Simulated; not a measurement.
The same path of CH7BN2 + H2S (14 atoms, charge 0, multiplicity 1) was run twice with different band settings. Lost on the way: B1–N2, S12–H14. Made: B1–S12, N2–H14.

Method: RKS PBE/def2-SVP.

Relaxed end points:

```xyz
14
Properties=species:S:1:pos:R:3
B 0.030 -0.169 0.063
N 0.057 -0.226 1.497
H -0.764 -0.424 2.070
H 0.931 -0.337 2.008
C 1.397 -0.113 -0.749
H 1.780 -1.140 -0.936
H 1.289 0.375 -1.740
H 2.193 0.429 -0.198
N -1.219 -0.130 -0.624
H -2.127 -0.243 -0.172
H -1.276 -0.110 -1.640
S -1.380 3.032 1.350
H -1.673 2.398 0.180
H -0.591 1.969 1.703
```

```xyz
14
Properties=species:S:1:pos:R:3
B -0.428 0.662 -0.810
N 0.595 -0.021 2.669
H -0.077 -0.417 3.343
H 1.311 0.435 3.253
C 1.027 0.049 -0.799
H 1.138 -0.809 -1.495
H 1.803 0.799 -1.054
H 1.247 -0.307 0.233
N -1.518 0.013 -1.423
H -1.405 -0.879 -1.906
H -2.478 0.359 -1.429
S -0.652 2.276 0.070
H -2.005 2.391 -0.060
H 0.089 0.760 2.219
```

Common settings: spring 5.0 eV/Å²; optimiser quadratic models (default); start path through a guess of the saddle point; force threshold 0.03 eV/Å; iteration limit 60; end points relaxed.

| run | movable images | climbing image |
| --- | --- | --- |
| 1 | 9 | yes |
| 2 | 4 | no |

Problem. What does each run give, and how far can it be trusted?

Solution. Run 1: converged after 31 iterations, highest image 0.850 eV above the first end. The profile has 2 maxima (images 3, 6) with wells between them (image 5): this band takes more than one step, which may be the mechanism or a detour left from its start path. A vibrational analysis at the climbing image gives one clearly imaginary mode, 620i cm⁻¹: a first-order saddle point.
Run 2: converged after 23 iterations, highest image 0.399 eV above the first end. The profile has 2 maxima (images 1, 3) with wells between them (image 2): this band takes more than one step, which may be the mechanism or a detour left from its start path. No image climbed, so the highest image needn't sit at the top of the path. A band with more images between the same ends climbed to 0.85 eV, so this one has probably stepped over the top.
The orbitals stay closed-shell, which can raise the energy where a bond breaks towards radicals; this wasn't checked here.

Wall time of the runs: PBE/def2-SVP relaxation (2 runs, 14 atoms), 12 to 24 s each; PBE/def2-SVP vibrational analysis, 33 s; PBE/def2-SVP path search (2 runs, 14 atoms), 61 s to 3 min each. They ran on 4 threads of Intel Xeon 6975P-C (Granite Rapids). Launch command: `dft run input.yaml --threads 4 --pin off --max-ram 5120MiB --backend cpu --events-out ev --progress --plain --runs-dir out`. This isn't a like-for-like benchmark. The hosts were shared, so the times are rough. The program was a development build.
